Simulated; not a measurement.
Input (SVWN5/def2-TZVP):

Input:
```yaml
crystal:
  periodic: [false, false, false]
  atoms:
    - {symbol: B, position_ang: [0.00058351, 0.00644467, -1.33555701]}
    - {symbol: H, position_ang: [1.16742881, 0.01008716, -1.64248630]}
    - {symbol: H, position_ang: [-0.58450947, 1.01723849, -1.63839176]}
    - {symbol: H, position_ang: [-0.58076584, -1.00354088, -1.64814131]}
    - {symbol: C, position_ang: [-0.00008043, -0.00088834, 0.18409470]}
    - {symbol: O, position_ang: [-0.00057356, -0.00633476, 1.31277952]}
basis:
  gaussian:
    orbitals: def2-TZVP
hamiltonian:
  xc: {name: SVWN5}
relax: {f_tol: 0.003, max_steps: 100}
```

End of the output:

```
632 factors; their error is unknown
mean field: 0.24 GiB planned
mean field -3777.78789203 eV, -138.8311443556 hartree, gradient 5.5e-6 eV, S^2 0.000000; 0 other end points of the search recorded, 0 dependent functions left out
the calculation of the forces begins
reference -3777.78792390 eV, -138.8311455266 hartree; 11, 11 occupied and 100, 100 virtual orbitals, 632 factors
relax step   2: F+E_penalty+E_count = -3777.78789203 eV  Δ(F+E_penalty+E_count) = -2.090e-2 eV  max|allowed force component| = 6.061e-1 eV/Å  Δτ_max = 0.0127 Å  (32 SCF iters, accepted)
these checks for a lower state are left out or cut short: starts, cluster_reference, orbital_swaps, neighbouring_geometries, increment
integrals: 0.02 GiB planned
632 factors; their error is unknown
mean field: 0.24 GiB planned
mean field evaluation 32: about -3777.7939 eV, gradient 2.6e-5 eV
mean field -3777.79389549 eV, -138.8313649785 hartree, gradient 2.6e-5 eV, S^2 0.000000; 0 other end points of the search recorded, 0 dependent functions left out
the calculation of the forces begins
reference -3777.79392736 eV, -138.8313661499 hartree; 11, 11 occupied and 100, 100 virtual orbitals, 632 factors
relax step   3: F+E_penalty+E_count = -3777.79389549 eV  Δ(F+E_penalty+E_count) = -6.003e-3 eV  max|allowed force component| = 6.681e-2 eV/Å  Δτ_max = 0.0127 Å  (30 SCF iters, accepted)
these checks for a lower state are left out or cut short: starts, cluster_reference, orbital_swaps, neighbouring_geometries, increment
integrals: 0.02 GiB planned
632 factors; their error is unknown
mean field: 0.24 GiB planned
mean field -3777.79408164 eV, -138.8313718193 hartree, gradient 2.6e-5 eV, S^2 0.000000; 0 other end points of the search recorded, 0 dependent functions left out
the calculation of the forces begins
reference -3777.79411351 eV, -138.8313729907 hartree; 11, 11 occupied and 100, 100 virtual orbitals, 632 factors
relax step   4: F+E_penalty+E_count = -3777.79408164 eV  Δ(F+E_penalty+E_count) = -1.861e-4 eV  max|allowed force component| = 1.480e-2 eV/Å  Δτ_max = 0.0034 Å  (31 SCF iters, accepted)
these checks for a lower state are left out or cut short: starts, cluster_reference, orbital_swaps, neighbouring_geometries, increment
integrals: 0.02 GiB planned
632 factors; their error is unknown
mean field: 0.24 GiB planned
mean field -3777.79408595 eV, -138.8313719777 hartree, gradient 8.9e-5 eV, S^2 0.000000; 0 other end points of the search recorded, 0 dependent functions left out
the calculation of the forces begins
reference -3777.79411782 eV, -138.8313731491 hartree; 11, 11 occupied and 100, 100 virtual orbitals, 632 factors
relax step   5: F+E_penalty+E_count = -3777.79408595 eV  Δ(F+E_penalty+E_count) = -4.311e-6 eV  max|allowed force component| = 2.352e-3 eV/Å  Δτ_max = 0.0004 Å  (20 SCF iters, accepted)
integrals: 0.02 GiB planned
632 factors; their error is unknown
mean field: 0.24 GiB planned
mean field -3777.79408595 eV, -138.8313719777 hartree, gradient 8.9e-5 eV, S^2 0.000000; 1 other end points of the search recorded, 0 dependent functions left out
the calculation of the forces begins
reference -3777.79411782 eV, -138.8313731491 hartree; 11, 11 occupied and 100, 100 virtual orbitals, 632 factors
Total energy: -3777.79411782 eV, -138.8313731491 hartree
Atom 0 at     0.000577     0.006342    -1.314309 Å, force    -0.000001    -0.000011     0.002206 eV/Å
Atom 1 at     1.172702     0.010077    -1.638266 Å, force    -0.000515     0.000001    -0.000447 eV/Å
Atom 2 at    -0.587156     1.021782    -1.634137 Å, force     0.000257    -0.000442    -0.000446 eV/Å
Atom 3 at    -0.583395    -1.008135    -1.643931 Å, force     0.000256     0.000448    -0.000442 eV/Å
Atom 4 at    -0.000069    -0.000787     0.163048 Å, force     0.000011    -0.000007     0.001480 eV/Å
Atom 5 at    -0.000576    -0.006273     1.299893 Å, force    -0.000007     0.000011    -0.002352 eV/Å
Dipole moment:    -0.000083    -0.000924     0.191417 e Å
```
